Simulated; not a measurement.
This geometry of AsH3 + CH5BO (12 atoms, charge 0, multiplicity 1) is a first-order saddle point.

Level of theory: RKS PBE/def2-SVP.

```xyz
12
Properties=species:S:1:pos:R:3
B -0.251 0.583 0.990
O 0.369 -0.772 0.583
C -0.459 -1.637 -0.195
H -1.453 0.669 0.797
H 0.227 0.999 2.029
H 0.721 0.294 -0.103
As 0.527 2.106 -0.483
H -1.355 -1.931 0.390
H 0.128 -2.541 -0.453
H -0.802 -1.147 -1.134
H 2.050 1.881 -0.541
H 0.298 1.496 -1.880
```

Question: Which two structures does it join? (They come from a converged band through this point; their orientation in space is the band's.)

Answer: Bonds broken: H6–As7. Bonds formed: B1–As7, O2–H6. AsH3 + CH5BO becomes CH8AsBO.

First end point:

```xyz
12
Properties=species:S:1:pos:R:3
B -0.371 -0.026 1.457
O 0.200 -1.071 0.823
C -0.411 -1.736 -0.274
H -1.477 0.377 1.120
H 0.263 0.463 2.374
H 0.767 2.402 0.251
As 1.113 2.466 -1.248
H -1.416 -1.319 -0.500
H -0.504 -2.816 -0.038
H 0.237 -1.630 -1.169
H 1.821 1.099 -1.176
H -0.222 1.792 -1.621
```

Last end point:

```xyz
12
Properties=species:S:1:pos:R:3
B -0.300 0.834 0.930
O 0.339 -0.658 0.614
C -0.386 -1.512 -0.304
H -1.511 0.661 0.921
H 0.177 1.129 2.016
H 1.223 -0.453 0.237
As 0.350 2.171 -0.536
H -1.348 -1.743 0.183
H 0.195 -2.440 -0.460
H -0.566 -0.987 -1.264
H 1.822 1.675 -0.551
H 0.003 1.323 -1.784
```

Question: How far does it lie above each of them?

Answer: 1.31 eV above the first and 0.72 eV above the second. This is the barrier of this one path; another mechanism may lie lower. The orbitals stay closed-shell, which can raise the energy where a bond breaks towards radicals; this wasn't checked here.

Run time: 4 min on 2 threads of Arm Neoverse V1, with other jobs on the host, peak memory 0.16 GiB.
